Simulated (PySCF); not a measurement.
# Vertical ionisation of several complexes

Computed with PySCF 2.14.0, PBE0, def2-SVP on the ligands and scalar-relativistic core potentials on the metal (def2; Stuttgart 1997 for actinides; CRENBL for Ra), no spin-orbit coupling, vacuum. One electron is taken off at the relaxed geometry; the lower of the one or two spin states computed is given. Charges are Mulliken's.

```tsv
compound	state	point group	M–first ligand (Å)	ionisation energy (eV)	−ε(HOMO) (eV)	state after	change of charge on M (e)	spin on M after (e)
Pb(CO3)	singlet	C2v	2.159	9.47	7.28	doublet	0.39	0.01
TlF3(H2O)	singlet	Cs	2.034	12.51	10.19	doublet	0.22	-0.06
Pt(HCN)2	singlet	D∞h	1.904	7.25	5.45	doublet	0.71	1.01
LuOCl	singlet	Cs	1.780	9.03	6.84	doublet	0.47	-0.03
Pb(SiH3)2	singlet	C2	2.736	8.24	6.45	doublet	0.38	0.50
```

Q: What follows for compound Pb(OH)2, state singlet, point group C2v, M–first ligand (Å) 2.102?

A: ionisation energy (eV): 9.20, −ε(HOMO) (eV): 7.03, state after: doublet, change of charge on M (e): 0.46, spin on M after (e): 0.11.

One start shape was tried for each compound. Distances are means of the shortest metal–ligand contacts. Open shells may have lower solutions than those found. Where the spin on M lies well between 0 and 1 the hole is shared, which such functionals overdo.

Timing: 19 timed runs behind this (inputs of 3 to 9 atoms) took 1.8 s to 1.9 min of wall time each (median 11 s), on 2 threads of various Arm Neoverse and Intel Xeon processors. The hosts were shared with other jobs.
